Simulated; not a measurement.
Reactions of FH4IOSi2, SMILES `O[SiH](I)[SiH2]F`.

Isolated molecules relaxed with PBE0-D4/def2-TZVP; ΔE leaves out vibrations. CBS: MP2 limit from def2 TZ/QZ plus the TZ coupled-cluster correction, frozen cores. This one scheme is used for every species. Elements past krypton have def2 core potentials. For I outer-core shells are correlated without core-valence functions, which leaves a few kJ/mol of doubt a bond. One conformer a species, not always the lowest.

Problem. Order these by ΔE at CCSD(T)/CBS, lowest first. (Best estimate.)
A. `O[SiH](I)[SiH2]F` + `FC[SiH3]` → `F[SiH2]C(F)[SiH3]` + `O[SiH2]I`
B. `O[SiH](I)[SiH2]F` + `CN(C)[SiH](O)O` → `CN([SiH2]F)[SiH](O)O` + `C[SiH](O)I`
C. `O[SiH](I)[SiH2]F` + `O[SiH](O)CF` → `O[SiH](O)C[SiH2]F` + `O[SiH](F)I`
D. `O[SiH](I)[SiH2]F` + `CCC` → `O[SiH2][SiH2]F` + `CC(C)I`
E. `O[SiH](I)[SiH2]F` + `CO[SiH](O)F` → `CO[SiH](F)O[SiH2]F` + `O[SiH2]I`
F. `O[SiH](I)[SiH2]F` + CH₃OH → `CO[SiH2]F` + `O[SiH2]I`
G. `O[SiH](I)[SiH2]F` + `CCF` → `O[SiH](F)[SiH2]F` + `CCI`

Solution. C (-307.1 kJ/mol), B (-169.7 kJ/mol), E (-140.6 kJ/mol), F (-125.8 kJ/mol), G (-91.3 kJ/mol), A (-1.5 kJ/mol), D (+128.1 kJ/mol).

Largest T1 diagnostic: 0.012, for `O[SiH](F)[SiH2]F`.

Wall times of runs on species here: PBE0-D4/def2-TZVP vibrational analysis (11 runs), 29 s to 2.1 min each. They ran on 2 to 4 threads of various AMD EPYC and Arm Neoverse processors (where recorded). Some shared hosts; development build.
